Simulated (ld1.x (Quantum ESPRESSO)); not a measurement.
**Pseudopotential generation for osmium (Os): RRKJ, LDA (PZ), fully relativistic.**

The input file (ld1.x (Quantum ESPRESSO) 7.5):

```
&input
   title='Os', zed=76., rel=2, dft='PZ', iswitch=3,
   config='[Xe] 4f14 5d6 6s1.5 6p0', rel_dist='average',
   nld=5, rlderiv=2.20, eminld=-9.0, emaxld=5.0, deld=0.04
 /
 &inputp
   pseudotype=2, tm=.false., lloc=2,
   nlcc=.true., new_core_ps=.true., rcore=0.65,
   file_pseudopw='Os.UPF', file_wfcaegen='ae.wfc', file_wfcncgen='nc.wfc', file_beta='beta', file_chi='chi'
 /
3
5S  1  0   2.00   0.00  1.70  1.70  0.0
5P  2  1   6.00   0.00  1.10  1.10  0.0
5D  3  2   6.00   0.00  2.00  2.00  0.0
 &test
   configts(1)='5s2 5p6 5d6 6s1.5 6p0'
 /
```

Command:

```bash
ld1.x < Os.in > Os.out
```

The program printed (shortened: banner, matrices, multipoles, cross overlaps and the repeated all-electron block are left out):

```
[... start of the log left out ...]

     ------------------------ End of All-electron run ------------------------

     --------------------- Generating NC pseudopotential ---------------------

      Generating local pot.: lloc=2, j= 1.50, matching radius rcloc =   2.0000

      Generating local pot.: lloc=2, j= 2.50, matching radius rcloc =   2.0000

      Computing core charge for nlcc:

       r > 0.65 : true rho core
      Core charge pseudized with two Bessel functions
      Integrated core pseudo-charge :  42.56

     Fully relativistic calculation: |psi|^2

     Wfc 5S LC norm =  0.99950901 SC norm =  0.00049085 missing  0.00000014

     Wfc 5P LC norm =  0.99958861 SC norm =  0.00041121 missing  0.00000018

     Wfc 5P LC norm =  0.99965109 SC norm =  0.00034789 missing  0.00000101

      Wfc   5S  rcut= 1.681  Estimated cut-off energy=       48.24 Ry
      This function has    0 nodes for 0 < r <    1.681

      Wfc   5P  rcut= 1.099  Estimated cut-off energy=      146.04 Ry
     l=   1 Node at 0.28132819
      This function has    1 nodes for 0 < r <    1.099

 %%%%%%%%%%%%%%%%%%%%%%%%%%%%%%%%%%%%%%%%%%%%%%%%%%%%%%%%%%%%%%%%%%%%%%%%%%%%%%
     Error in routine compute_phi (1):
     phi has nodes before r_c
 %%%%%%%%%%%%%%%%%%%%%%%%%%%%%%%%%%%%%%%%%%%%%%%%%%%%%%%%%%%%%%%%%%%%%%%%%%%%%%

     stopping ...
```

The run stopped because the RRKJ expansion in Bessel functions gave a pseudo-wave with a node inside its radius.

The run took about 0.18 s on one core of a shared server CPU.
